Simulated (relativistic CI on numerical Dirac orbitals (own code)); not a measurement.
## Level scheme of Fl LVI

Computed by Dirac-Coulomb-Breit CI, KLI orbitals optimised for each configuration, model QED (radiative potential, 1s self-energy scaled to tabulated hydrogen-like ionisation energies up to Z = 110 and extrapolated), unscaled Slater integrals (own radial code, finite nucleus).

CI space (outside the closed core [Ar] 3d10): 4s2 4p6 4d10 4f13, 4s2 4p6 4d9 4f14, 4s2 4p6 4d10 4f12 5s, 4s2 4p6 4d10 4f11 5s2, 4s2 4p5 4d10 4f14, 4s2 4p6 4d10 4f12 5p, 4s2 4p6 4d10 4f11 5s 5p, 4s2 4p6 4d9 4f13 5s, 4s2 4p6 4d9 4f12 5s2, 4s2 4p6 4d10 4f12 5d, 4s2 4p6 4d10 4f11 5s 5d, 4s2 4p6 4d8 4f14 5s, 4s 4p6 4d10 4f14, 4s2 4p6 4d9 4f13 5p, 4s2 4p6 4d10 4f12 5f, 4s2 4p6 4d8 4f14 5p. Levels of other configurations are missing.

The lowest level is 4s2 4p6 4d10 4f13 2F°_7/2, with 100 % of that term; Hund's rules for 4s2 4p6 4d10 4f13 give 2F° with J = 7/2, in agreement.

```tsv
No.	Configuration	Term	J	E (Ry)	%	Next component (%)
1	4s2 4p6 4d10 4f13	2F°	7/2	0.0000	100	
2	4s2 4p6 4d10 4f13	2F°	5/2	3.0956	100	
3	4f12(3H) 5s	4H	13/2	32.6593	92	8 2I
4	4f12(3H) 5s	2H	11/2	32.8348	62	29 4H
5	4f12(3F) 5s	4F	9/2	32.8494	62	35 2G
6	4f12(3F) 5s	2F	7/2	32.9634	42	38 2G
7	4f12(1D) 5s	2D	5/2	33.5167	52	32 4P
8	4f12(1D) 5s	2D	3/2	33.5594	53	23 2P
9	4f12(1S) 5s	2S	1/2	34.5663	45	39 4P
10	4f12(3H) 5s	4H	11/2	35.7514	69	30 2H
11	4f12(3H) 5s	4H	9/2	35.7552	72	22 2H
12	4f12(3F) 5s	4F	7/2	35.9280	64	21 2G
13	4f12(1G) 5s	2G	9/2	35.9805	38	32 4F
14	4f12(3F) 5s	4F	5/2	36.0457	65	33 2F
15	4f12(3F) 5s	2F	7/2	36.0758	55	19 4F
16	4f12(3P) 5s	4P	5/2	36.5690	55	31 2F
17	4f12(3F) 5s	4F	3/2	36.6086	36	32 2P
18	4f12(1I) 5s	2I	13/2	36.6810	92	8 4H
19	4f12(1I) 5s	2I	11/2	36.6975	91	7 2H
20	4f12(3P) 5s	4P	3/2	36.9347	65	33 2P
21	4f12(3P) 5s	2P	1/2	37.0544	68	32 4P
22	4f12(3H) 5s	4H	7/2	38.9086	70	26 2G
23	4f12(3H) 5s	2H	9/2	39.0237	47	26 4H
24	4f12(1D) 5s	2D	3/2	39.4807	43	43 4F
25	4f12(1D) 5s	2D	5/2	39.5208	42	28 2F
26	4s2 4p6 4d9 4f14	2D	5/2	40.0984	100	
27	4f12(1S) 5s	2S	1/2	40.7975	54	29 4P
28	4f12(3H) 5p	4G°	11/2	41.3754	55	23 2H°
29	4f12(3H) 5p	2I°	13/2	41.4928	43	26 4I°
30	4f12(1G) 5p	2F°	7/2	41.5525	32	32 4D°
```

Energies count from the lowest computed level; ° marks odd parity. Percentages are summed over parent terms; the parents shown are those of the largest component, closed shells are left out there.

The mean weight of the leading LS term, summed over parents, in these 30 levels is 62 %, and that of the leading jj configuration (from the same eigenvectors) 99 %, so jj coupling describes them better and the LS labels are nominal.

At this charge energies of transitions that change n are usually good to better than 1 %, and those within a shell (Δn = 0) to a few per cent.

LS names give the leading component of a level, which can be under half, so a name can repeat, a term be missing and a line seem to break the LS rules.

The run behind this took 1.9 s on one thread (processor not recorded).
